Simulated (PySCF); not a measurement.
CH7Si2, charge +1, singlet, at a GFN2-xTB geometry (a state made from the parent by changing its charge), with bond 4-1 at 2.0 times its length. Base run: BLYP/6-31G run with PySCF.

Geometry (Å):
```xyz
10

Si     1.6228     0.3262    -0.1762
C      0.0904    -0.6524    -0.4840
Si    -1.5860    -0.0108     0.3900
H      3.4008    -0.2068     2.0695
H      2.0042     1.4664    -0.9988
H     -0.1326    -0.6919    -1.5538
H      0.2206    -1.6853    -0.1491
H     -2.6025    -0.9750    -0.0082
H     -1.7829     1.3343    -0.1412
H     -1.2757    -0.0090     1.8163
```
Charge +1, spin multiplicity 1.
All else is at PySCF's defaults.
Base energy -620.71237 Eh.

The base run was repeated with changes; each row names its change, and settings that it needs were set with it.

| change | ΔE vs base (mEh) | SCF cycles | outcome |
|---|---|---|---|
| base | 0.000 | 13 | converged |
| level_shift = 0.5 (with mf.max_cycle = 100) | - | 38 | not converged |
| solver = newton | 0.000 | - | converged |
| level_shift = 0.1 (with mf.max_cycle = 100) | 0.000 | 19 | converged |
| diis = off (with mf.max_cycle = 100) | - | 100 | not converged |
| conv_tol = 1e-11 | 0.000 | 14 | converged |
| damp = 0.5; diis_start_cycle = 5 | 0.000 | 22 | converged |
| init_guess = 1e | 0.000 | 35 | converged |
| conv_tol = 1e-12 | 0.000 | 16 | converged |
| conv_tol = 1e-7 | 0.000 | 12 | converged |
| solver = newton; init_guess = 1e | 0.000 | - | converged |
| conv_tol_grad = 1e-7 | 0.000 | 15 | converged |
| level_shift = 1.0 (with mf.max_cycle = 100) | - | 100 | not converged |
